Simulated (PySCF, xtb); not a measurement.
1,3-dioxetane-2-carbaldehyde (C3H4O3), SMILES O=CC1OCO1.

GFN2-xTB run with xtb at its own geometry gives an orbital gap of 2.92 eV and a dipole moment of 2.53 D.

Coordinates come from a r2SCAN-D4/def2-SVP optimisation. The values are those of a single conformer.

Task: What does PySCF with M06-2X/def2-TZVP give? (The exact figures need the calculation; the answer reports its results.)

Result: gap 8.40 eV (levels -9.01 and -0.60 eV), dipole 2.71 D.
